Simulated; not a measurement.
Yb, 70 electrons, occupied as [Xe] 4f14 6s2. Method: Dirac Kohn-Sham, PBE, spin-unpolarised, spherical densities, finite nucleus; Fermi nuclear charge, rms radius 5.3108 fm; computed with a radial shooting solver on a logarithmic mesh with Libxc functionals.

Normalised radial functions P(r) = r R(r) (large component), r in bohr:

```
   r/bohr * 4f7/2 (the largest magnitude, 1.12, reaches the edge; | marks zero)
 0.001558 *
 0.002129 *
 0.002908 *
 0.003973 *
 0.005428 *
 0.007415 *
  0.01013 *
  0.01373 *
  0.01876 *
  0.02562 *
  0.03501 *
  0.04782 |*
  0.06534 | *
  0.08926 |   *
   0.1219 |        *
   0.1666 |                  *
   0.2258 |                              *
   0.3084 |                                             *
   0.4214 |                                                      *
   0.5757 |                                                      *
   0.7865 |                                            *
    1.074 |                                *
    1.468 |                    *
    2.005 |           *
     2.74 |     *
    3.713 |  *
    5.072 |*
    6.929 *
    9.467 *
    12.93 *
```

4f7/2: eigenvalue -2.446 eV, 0 radial nodes, <r> = 0.804 bohr, 90 % of the charge inside 1.42 bohr.

Timing: the run behind this took 0.33 s on one thread (processor not recorded).
